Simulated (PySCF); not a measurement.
Here is a job for PySCF.
```python
from pyscf import gto, scf, mcscf
import numpy

mol = gto.Mole()
mol.atom = '''
    C     0.11969841    0.72071728   -0.00763830
    N    -0.08484190   -0.65766184    0.00683957
    H    -0.51938453   -1.00090422    0.85240262
    H    -0.52837018   -1.01721263   -0.82720202
    H     0.46666690    1.15768540    0.90941225
    H     0.45679066    1.13976065   -0.93666007
'''
mol.basis = '6-31g'
mol.spin = 1
mol.verbose = 4
mol.build()

mf = scf.ROHF(mol)
mf.kernel()
mc = mcscf.CASSCF(mf, 4, 5)
mc.fix_spin_(ss=0.75)
mc = mc.state_average_([0.5, 0.5])
mc.kernel()
```

### Question
What does this run give for the number of basis functions, total energy of the lowest state, SCF-reference Mulliken (on the basis functions themselves) charges in atom order, nuclear repulsion energy?

### Answer

| Property | Result |
|---|---|
| number of basis functions | 26 |
| total energy of the lowest state | -94.5454 Eh |
| SCF-reference Mulliken (on the basis functions themselves) charges in atom order | C1 -0.13, N2 -0.83, H3 0.33, H4 0.33, H5 0.15, H6 0.15 |
| nuclear repulsion energy | 37.2573 Eh |

The energy is that of the lower of two equally weighted CASSCF states. Their shared orbitals are optimised for the average of the two, so it can lie above the ROHF energy, here -94.5475 Eh. The charges belong to the ROHF reference.
